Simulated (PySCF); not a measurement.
One of the candidates below gave these computed data.

All candidates are C4H5F3SSi.

- Triplet: lowest triplet excitation (Tamm–Dancoff): 3.48 eV [TDA PBE0/def2-SVPD]
- Rotational structure: rotational constants A, B, C: 2.702, 0.622, 0.560 GHz [GFN2-xTB]
- Dipole: 1.73 D [PBE0/def2-SVPD]
- Polarisability: 93.3 au [PBE0/def2-SVPD]
- 13C NMR: chemical shifts (computed TMS as zero) by class: 169.9 (1 C), 134.1 (1 C), 121.4 (1 C), 46.8 (1 C) ppm [GIAO PBE0/pcSseg-1]
- NMR, other nuclei: isotropic shieldings of nuclei other than C and H, by class: 250 (3 F), 385 (1 Si), 526 (1 S) ppm [GIAO PBE0/pcSseg-1]

Electronic properties: PySCF, gas phase, density fitting. Levels stand in brackets. One conformer (not necessarily the lowest) at the GFN2-xTB geometry, without solvent, vibrations or thermal averaging. NMR classes are plain means over equivalent atoms (diastereotopic ones count apart unless rotation or inversion swaps them), as if these changed places fast.

Problem. Which candidate is it?
A. `CC#C[Si@@H](S)C(F)(F)F`
B. `FC(F)=C(F)S[C@H]1C[SiH2]1`
C. `FC(F)(F)CC1=C[SiH2]S1`

Solution. C. It is `FC(F)(F)CC1=C[SiH2]S1`. Numbering: `[F:1][C:2]([F:3])([F:4])[CH2:5][C:6]1=[CH:7][SiH2:8][S:9]1`. Its formula, C4H5F3SSi, gives 2 degrees of unsaturation: 1 ring and 1 π bond in the structure found. 4 carbons fall into 4 classes; from least to most shielded: fully substituted alkene carbon [C6] (169.9 ppm), CF3 carbon [C2] (134.1 ppm), alkene CH carbon [C7] (121.4 ppm), allylic carbon [C5] (46.8 ppm). The other shieldings belong to: 250 ppm, fluorine of a CF3 group [F1/F3/F4]; 385 ppm, SiH2 silicon [Si8]; 526 ppm, sulfur bonded to C and Si [S9]. The optimised geometry has point group Cs and is an asymmetric top.

The others, at the same levels:
- `FC(F)=C(F)S[C@H]1C[SiH2]1` fails: its computed 13C shifts are 168.2 (1 C), 145.9 (1 C), 17.5 (1 C), 10.9 (1 C) ppm, rotational constant A is 1.726 GHz (against 2.702 GHz) and smallest rotational constant is 0.676 GHz (against 0.560 GHz).
- `CC#C[Si@@H](S)C(F)(F)F` fails: its computed 13C shifts are 137.9 (1 C), 119.1 (1 C), 80.7 (1 C), 5.9 (1 C) ppm and rotational constant A is 1.304 GHz (against 2.702 GHz).

Each candidate is one conformer, not necessarily the lowest. Dipoles, sizes and rotational constants follow the conformer. The torsions of the flexible species, by atom-mapped SMILES:
- `[F:1][C:2]([F:3])([F:4])[CH2:5][C:6]1=[CH:7][SiH2:8][S:9]1`: F1–C2–C5–C6 -61°, C2–C5–C6–C7 1°
- `[F:1][C:2]([F:3])=[C:4]([F:5])[S:6][C@H:7]1[CH2:8][SiH2:9]1`: C2–C4–S6–C7 -31°, C4–S6–C7–C8 -135°
- `[CH3:1][C:2]#[C:3][Si@@H:4]([SH:5])[C:6]([F:7])([F:8])[F:9]`: C3–Si4–C6–F7 50°, H–S5–Si4–C3 91°

Cost: 6 timed runs behind this (inputs of 14 atoms) needed 51 s to 2.2 min of wall time each (median 88 s), on one thread of Arm Neoverse N1. For example: PBE0/pcSseg-1 NMR shielding (3 runs), 51 to 65 s each; TDDFT PBE0/def2-SVPD, 1.8 min. The times give a sense of scale, and aren't a controlled comparison. The hosts were shared with other jobs.
